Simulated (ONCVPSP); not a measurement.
Which change was made? (Rn, ONCV)

- Element: Rn (Z = 86)
- Generator: ONCVPSP 4.0.1
- Type: optimised norm-conserving Vanderbilt (ONCV)
- Functional: LDA (Perdew-Zunger)
- Relativity: scalar-relativistic
- Frozen core: [Kr] 4d10 4f14
- Valence charge: 26
- Reference configuration: 5s2 5p6 5d10 6s2 6p4 (charge +2)
- Partial waves: 5s+6s: rc 1.40 bohr, ncon 3, nbas 7, qcut 10 1/bohr, 2 projectors; 5p+6p: rc 1.10 bohr, ncon 4, nbas 9, qcut 12.7 1/bohr, 2 projectors; 5d: rc 1.80 bohr, ncon 3, nbas 8, qcut 6.8 1/bohr, 2 projectors, debl 2.1 Ha
- Local potential: polynomial inside 1.05 bohr (lpopt 3, dvloc0 0 Ha)
- Core correction: Teter function, fcfact 3.5, rcfact 1.7

In the d channel the program set the typed energies aside and used -2.433, 0.250 Ha.

Cutoffs, loose and tight: the cutoffs (Ha) at which the residual kinetic energy of the hardest occupied pseudo-wave falls to 1 and 0.1 mHa per electron. They do not see the model core or the augmentation charge, which bear on the density cutoff. Test errors are all-electron minus pseudo excitation energies from the reference, over the configurations 5s2 5p6 5d10 6s2 6p6; 5s2 5p6 5d10 6s2 6p5; 5s2 5p6 5d10 6s2 6p3; 5s2 5p6 5d10 6s1 6p6; variants that change the core or the reference have their own tests.

The base gives: outcome: generated, projector energies reset by the program; cutoff, loose: 61 Ha; cutoff, tight: 69 Ha; bound ghosts: none; GHOST(+) flags above zero: s; largest test error (meV): -15.

Problem. After one change the result is: outcome: generated, projector energies reset by the program, misses its reference levels by 0.23 eV; cutoff, loose: 61 Ha; cutoff, tight: 69 Ha; bound ghosts: d; GHOST(+) flags above zero: s; largest test error (meV): 4 of 4 tests not solved or not reliable. Which change was it?
A. d: qcut 5.7
B. d: qcut 10.4
C. d: qcut 9.4

Solution. C. The others give: d: qcut 10.4 → outcome: generated, projector energies reset by the program; cutoff, loose: 61 Ha; cutoff, tight: 69 Ha; bound ghosts: none; GHOST(+) flags above zero: s; largest test error (meV): +15 | d: qcut 5.7 → outcome: generated, projector energies reset by the program; cutoff, loose: 73 Ha; cutoff, tight: 128 Ha; bound ghosts: none; GHOST(+) flags above zero: s, d; largest test error (meV): -16.

Timing: 4 timed runs behind this took 2.5 to 3.2 s of wall time each, on one thread (processor not recorded).
